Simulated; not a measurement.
PBE against PBE0 for VH2. Each level is taken at its own relaxed geometries (where no basis is named, def2-TZVP; DFT functionals carry a dispersion term only where D3 is named).

The structure compared is the lowest at PBE0 among those that both levels reach and that pass the checks made (modes over 15 cm⁻¹, clear bonding, no singlet with degenerate open orbitals and, where defined, T1 under 0.022 for singlets or 0.03 for open shells and <S²> within 0.1 of the pure value). Its geometry at PBE:

```xyz
3

V      0.0114     0.0435    -0.5804
H      1.4419    -0.0473     0.3168
H     -1.4533     0.0038     0.2636
```
Charge 0, spin multiplicity 4.

```
quantity                                              LDA/6-31G*    PBE  r2SCAN  B3LYP (VWN5)  PBE0
----------------------------------------------------  ----------  -----  ------  ------------  ----
sextet above quartet (kcal/mol)                             51.7   44.0    46.2          47.9     ?
mean V–H bond of the quartet (Å)                           1.686  1.691   1.697         1.708     ?
highest mode of the quartet (cm⁻¹)                          1669   1634    1652          1635     ?
harmonic zero-point energy of the quartet (kcal/mol)        5.58   5.53    5.57          5.48     ?
```

Q: Estimate the withheld PBE0 values from the levels shown.

A: 
- sextet above quartet (kcal/mol), PBE0: 47.3
- mean V–H bond of the quartet (Å), PBE0: 1.707
- highest mode of the quartet (cm⁻¹), PBE0: 1643
- harmonic zero-point energy of the quartet (kcal/mol), PBE0: 5.48

PBE − PBE0: sextet above quartet (kcal/mol) -3.3; mean V–H bond of the quartet (Å) -0.016; highest mode of the quartet (cm⁻¹) -9; harmonic zero-point energy of the quartet (kcal/mol) +0.06.

Energy differences are electronic, without zero-point terms. Open shells are unrestricted. Only some starts were tried; other isomers or loose complexes may lie lower. Multiplicity 2 is left out (<S²> = 1.754 at PBE0). Modes are matched by rank, not by symmetry. The multiplicity alone is fixed; the levels may sit in different spatial states. CCSD(T) was run as well and its T1 diagnostic is 0.036 or more at all its ends: a warning sign that the checks above can't see in DFT.

PBE0 is itself an approximate functional, so these are differences between two approximations. Differences are taken before rounding.
Like structures have the same bonds, angles within 12° and torsions within 30°; open shells and d-metal species must also agree within 0.045 Å and 12 % in the top mode, and such a diatomic may not be both longer by over 0.015 Å and stiffer by over 3 % at one level, to screen out the grossest mismatches of electronic state.
Bonds are judged by distance (1.2 times the sum of covalent radii, 1.32 for bridging hydrogen, 1.5 where pieces are held stiffly; atoms across a flat four-ring of two O, N, S or halogen bridges, and doubly bridged s-block atoms, are not joined).
